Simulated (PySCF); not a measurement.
Telling isomers of C$_{4}$H$_{13}$FOSi$_{3}$ apart by NMR

[PySCF 2.14: σ from GIAO-PBE0/pcSseg-1; geometry: GFN2-xTB; non-relativistic; in vacuum; rapidly exchanging positions averaged; a single conformation]

Shifts are taken against calculated references (same method and geometry level): 1H (σ = 31.72 ppm) and 13C (σ = 186.93 ppm) vs TMS. Splittings of carbon signals by F and P are missing where no couplings were computed. Where no couplings were computed, multiplicities follow the n + 1 count of equivalent neighbours, and m marks all less simple cases (inequivalent or close neighbours, rings, F or P nearby). Shifts are as computed. Against solution values, carbons near 30 ppm lie about +3 ppm off and those near 130 ppm about +5 ppm. Of 1211 compounds with measured shifts, 218 miss one by over three times the rms of a fit or turn the order of signals round; such compounds aren't used in these exercises.

(1) Tabulate the signals of `C=C(F)[SiH2]O[SiH2][SiH](C)C`, `CC[SiH2]O/C([SiH3])=C/[SiH2]F`, `C[SiH2]CO/C([SiH3])=C\[SiH2]F`, `CCO/C(=C\[SiH2]F)[SiH2][SiH3]` and their relative energies.

(2) What is the quickest way to tell CC[SiH2]O/C([SiH3])=C/[SiH2]F from C[SiH2]CO/C([SiH3])=C\[SiH2]F?

(3) What is the quickest way to tell C=C(F)[SiH2]O[SiH2][SiH](C)C from CCO/C(=C\[SiH2]F)[SiH2][SiH3]?

(4) What is the quickest way to tell C=C(F)[SiH2]O[SiH2][SiH](C)C from C[SiH2]CO/C([SiH3])=C\[SiH2]F?

Results:

(1) 
```json
{"SMILES": "C=C(F)[SiH2]O[SiH2][SiH](C)C", "carbon types": "1×C 1×CH2 2×CH3", "δC": "180.4, 114.8, -5.6", "δH": "5.90 (m, 1H), 5.67 (d, 2H), 5.36 (m, 1H), 5.16 (m, 2H), 4.56 (m, 1H), 0.19 (d, 6H)", "E rel. (kcal/mol)": "0.0"}
{"SMILES": "CC[SiH2]O/C([SiH3])=C/[SiH2]F", "carbon types": "1×C 1×CH 1×CH2 1×CH3", "δC": "175.1, 115.8, 8.6, 6.8", "δH": "5.56 (m, 2H), 5.39 (m, 1H), 4.98 (t, 2H), 3.95 (s, 3H), 1.13 (m, 2H), 1.02 (m, 3H)", "E rel. (kcal/mol)": "1.2"}
{"SMILES": "C[SiH2]CO/C([SiH3])=C\\[SiH2]F", "carbon types": "1×C 1×CH 1×CH2 1×CH3", "δC": "183.6, 105.9, 55.4, -8.6", "δH": "5.78 (m, 2H), 5.15 (m, 1H), 4.29 (m, 2H), 4.11 (s, 3H), 3.47 (t, 2H), 0.33 (t, 3H)", "E rel. (kcal/mol)": "26.8"}
{"SMILES": "CCO/C(=C\\[SiH2]F)[SiH2][SiH3]", "carbon types": "1×C 1×CH 1×CH2 1×CH3", "δC": "179.8, 122.7, 70.2, 17.8", "δH": "5.53 (m, 2H), 5.46 (m, 1H), 4.35 (q, 2H), 4.03 (q, 2H), 3.58 (t, 3H), 1.36 (t, 3H)", "E rel. (kcal/mol)": "26.1"}
```

Energies are electronic energies at PBE0/pcSseg-1 on these geometries, without zero-point or thermal terms, each for the one conformer computed, which needn't be the lowest.

(2) Both give the same number of carbon signals, with the same numbers of each carbon type, so the positions decide. The first has an sp3 CH2 bonded to Si at 8.6 ppm, the second an sp3 CH2 bonded to O and Si at 55.4 ppm. Their most deshielded carbons lie at 175.1 and 183.6 ppm.

(3) Count the carbon signals: 3 against 4. The first has a terminal =CH2 carbon at 114.8 ppm, the second a β carbon of an enol-ether or enamine type C=C (CH) at 122.7 ppm. Their most deshielded carbons lie at 180.4 and 179.8 ppm.

(4) Count the carbon signals: 3 against 4. The first has a terminal =CH2 carbon at 114.8 ppm, the second a β carbon of an enol-ether or enamine type C=C (CH) at 105.9 ppm. Their most deshielded carbons lie at 180.4 and 183.6 ppm.

Time and hardware: 4 timed runs behind this (PBE0/pcSseg-1 NMR shielding; inputs of 22 atoms) needed 51 s to 1.7 min of wall time each, on one thread of Arm Neoverse V1 or Intel Xeon at 2.7 GHz. The hosts were shared, so the times are rough.
